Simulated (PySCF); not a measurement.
PySCF was given this input:
```python
from pyscf import gto, scf, dft, solvent

mol = gto.M(
    atom='''
B    -0.50925709    0.20412371   -0.61526094
H    -1.25522314   -0.26241408   -1.38164238
O    -0.32606275    1.51631569   -0.63802988
H     0.28104137    1.92771857   -0.01989709
S     0.31777304   -0.92421771    0.52429392
H     1.04460049   -0.02896512    1.19338047
''',
    basis='6-31+g*',
    verbose=3,
)

mf = dft.RKS(mol)
mf.xc = 'pbe0'
mf = mf.PCM()
mf.with_solvent.method = 'IEF-PCM'
mf.with_solvent.eps = 19.264
mf.with_solvent.vdw_scale = 1.0
mf.kernel()
```

### Question
Give the total energy at the level PBE0/6-31+G*, IEF-PCM(2-propanol) in PySCF.

### Answer
-499.875253 Ha

### Question
What is the computed Mulliken (on the basis functions themselves) charges in atom order (PBE0/6-31+G*, IEF-PCM(2-propanol))?

### Answer
B1 0.21, H2 0.03, O3 -0.79, H4 0.57, S5 -0.20, H6 0.18

### Question
What HOMO energy does PBE0/6-31+G*, IEF-PCM(2-propanol) give?

### Answer
-7.65 eV

### Question
What is the computed dipole moment (PBE0/6-31+G*, IEF-PCM(2-propanol))?

### Answer
3.33 D

### Question
What number of basis functions does PBE0/6-31+G*, IEF-PCM(2-propanol) give?

### Answer
64

### Question
Roughly what does it cost on one core?

### Answer
very roughly 21 core-seconds.
